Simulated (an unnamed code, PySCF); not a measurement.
Energy difference R1 + R2 → P1, each structure at its B3LYP-D3(BJ)/def2-TZVP stationary point, reached from a drawn start (curvature not checked).
R1: H2O3Ti (SMILES [O]=[Ti]([OH])[OH]), charge 0, multiplicity 1.
P1: H4O4Ti (SMILES [OH][Ti]([OH])([OH])[OH]), charge 0, multiplicity 1.
R2, H2O (SMILES O) (charge 0, multiplicity 1):
| atom | x (Å) | y (Å) | z (Å) |
|---|---|---|---|
| O | 0.0000 | 0.0000 | 0.3896 |
| H | 0.0000 | 0.7650 | -0.1949 |
| H | 0.0000 | -0.7650 | -0.1949 |

P less R. No zero-point or thermal terms; no spin–orbit coupling. One arrangement of each flexible species, with no search for the lowest.

Correlated levels freeze the cores. CBS(a, b) extrapolates the correlation energy as X⁻³ and adds the Hartree–Fock energy of set b.

Run with the unnamed code with Gaussian orbitals; PySCF for the D3/D4 terms. No computed number here is a measurement.

Task: What reaction energy does revPBE-D3(BJ)/def2-TZVPP give?

Result: -46.9 kcal/mol

Task: Estimate the reaction energy that wB97M-V/def2-TZVPP returns for this input.

Result: -52.5 kcal/mol

Task: What is the computed reaction energy (MP2/CBS(def2-TZVPP, def2-QZVPP) + ΔCCSD(T)/def2-TZVPP)?

Result: -45.3 kcal/mol
